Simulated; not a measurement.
`FC(F)(F)OB(Cl)Cl` + H₂S → `SB(Cl)Cl` + `OC(F)(F)F` at 298.15 K and 1 bar (ligand exchange at a B–O bond).

Gas-phase electronic energies from the program, PBE0-D4/def2-TZVP geometries. CCSD(T)/CBS adds triple-zeta CCSD(T) − MP2 to the extrapolated MP2 energy (def2 sets, frozen cores). This one scheme is used for every species. Each species was taken in one conformer, which may not be the lowest.

```
           species  CCSD(T)/CBS energy (Eh)  H − E (kJ/mol)  S (J/(mol·K))
`FC(F)(F)OB(Cl)Cl`              -1357.08904            92.2          377.6
               H₂S               -398.97279            49.9          205.7
        `SB(Cl)Cl`              -1342.83724            58.7          310.5
       `OC(F)(F)F`               -413.21409            90.7          289.8
```

H − E and S are ideal-gas, rigid-rotor, harmonic terms from PBE0-D4/def2-TZVP, for one conformer and one mirror image of each species. 1 Eh = 2625.50 kJ/mol, R = 8.31446 J/(mol·K).

Q: By hand: ΔE, ΔH, ΔS and ΔG.

A: ΔE = (-1342.83724) + (-413.21409) − (-1357.08904) − (-398.97279) = 0.01050 Eh = 27.6 kJ/mol. Δ(H − E) = 58.7 + 90.7 − 92.2 − 49.9 = 7.3, so ΔH = 34.9 kJ/mol. ΔS = 310.5 + 289.8 − 377.6 − 205.7 = 17.0 J/(mol·K). ΔG = 34.9 − 298.15 × (17.0)/1000 = 29.8 kJ/mol.

Q: By hand: the equilibrium constant, and the temperature at which ΔG would vanish if ΔH and ΔS stayed fixed.

A: log₁₀ K = −ΔG/(RT ln 10) = -5.2. ΔG = 0 at ΔH/ΔS = 2053 K, though so small a ΔS makes that figure unsure.

ΔH outweighs TΔS. A doubt of 5 kJ/mol in ΔE shifts log₁₀ K by 0.9 here. Other conformers and mirror images would add mixing entropy, several J/(mol·K) or more a flexible species. Modes under 60 cm⁻¹, often nearly free rotors, make the harmonic entropy too high. These are equilibria of isolated gas molecules and say nothing of rates. Largest T1 diagnostic: 0.012 (customary marks: 0.02 for closed shells, 0.045 for open ones).

Wall times of runs on species here (3 to 8 atoms): PBE0-D4/def2-TZVP relaxation (4 runs), 0.6 to 50 s each; PBE0-D4/def2-TZVP vibrational analysis (4 runs), 2.9 s to 4.4 min each. They ran on 2 to 4 threads of Arm Neoverse V1 (where recorded). Some hosts were shared, so the times are rough. The program was a development build.
